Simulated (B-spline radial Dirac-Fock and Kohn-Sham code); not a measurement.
Z = 103 (lawrencium), transition energy 50 keV. Calculated with a radial atomic solver, using a Dirac-Hartree-Slater potential of the neutral atom with a Latter tail (no hole, which puts coefficients of high multipoles low close above an edge), finite nucleus with surface currents. The K shell is not open to conversion at this energy. Subshells that would emit electrons below 1 keV are left out.

Question: A pure transition shows α(L) = 165000, L1/L2 = 19.1 and L1/L3 = 0.180. What is its multipolarity?
A. E3
B. E1
C. E2
D. M3
E. M1
F. M2
G. M4
H. E4

Answer: D. For comparison, α(L), L1/L2, L1/L3 are E1 0.738, 0.634, 0.639; E2 666, 0.0436, 0.0609; E3 24900, 0.0219, 0.0329; E4 375000, 0.0143, 0.0186; M1 83.6, 6.84, 280; M2 3270, 15.6, 2.28; M4 4.73e+06, 18.7, 0.0413.
